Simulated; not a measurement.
Program: an electronic-structure code. Geometries: PBE0-D4/def2-TZVP. ΔE: electronic, gas phase. CCSD(T)/CBS adds triple-zeta CCSD(T) − MP2 to the extrapolated MP2 energy (def2 sets, frozen cores). Functionals use def2-TZVPP. B3LYP here is the variant with VWN-RPA as its local correlation; programs differ in this. HSE06 is defined as in plane-wave codes. One conformer a species, not always the lowest.

Consider the isomerisation: `CBC[SiH2]S` → `CB[SiH2]SC`.

```
             level  ΔE (kJ/mol)  difference from CCSD(T)/CBS
            PBE-D4         87.5                         -8.4
           BLYP-D4         88.5                         -7.4
            B97M-V         95.4                         -0.5
          BHLYP-D4         96.2                          0.3
           ωB97M-V        101.1                          5.2
              PBE0         89.9                         -6.0
             B3LYP         89.0                         -6.9
             HSE06         89.8                         -6.1
         CAM-B3LYP         94.3                         -1.6
RPA@PBE/def2-TZVPP         94.3                         -1.6
       HF/def2-SVP         96.5                          0.6
      MP2/def2-SVP        106.9                         11.0
     CCSD/def2-SVP         99.4                          3.5
SCS-MP2/def2-TZVPP         99.2                          3.3
CCSD(T)/def2-TZVPP         97.8                          1.9
      HF/CBS(def2)         91.8                         -4.1
       CCSD(T)/CBS         95.9                            0
```

Largest T1 diagnostic among the species: 0.011.

At CCSD(T), def2-SVP lies +3.6 kJ/mol from the extrapolated value and def2-TZVPP +2.0 kJ/mol. The D4 term adds +3.3 kJ/mol with B3LYP and +2.0 kJ/mol with PBE0; it sums over pairs of atoms, weighted by their polarisabilities, and B3LYP, whose exchange is more repulsive, gets the larger term. From PBE to PBE0 (25 % exact exchange), in def2-TZVPP and without D4, ΔE moves by +4.6 kJ/mol.

CCSD(T)/CBS has its own doubt, a few kJ/mol and more with outer-core shells, so smaller differences from it don't rank the levels.

Wall-clock times of runs on species here (14 atoms): BLYP-D4/def2-TZVPP single point (2 runs), 3.3 to 3.7 s each; BHLYP-D4/def2-TZVPP single point (2 runs), 4.5 to 5.5 s each; CCSD(T)/def2-SVP single point (2 runs), 6 to 9 s each; B97M-V/def2-TZVPP single point (2 runs), 11 to 15 s each; PBE0-D4/def2-TZVP relaxation (2 runs), 51 to 69 s each; CCSD(T)/def2-TZVPP single point (2 runs), 7.3 to 17 min each. They ran on 4 threads of Arm Neoverse V2 (where recorded). Some hosts were shared with other jobs. The program was a development build.
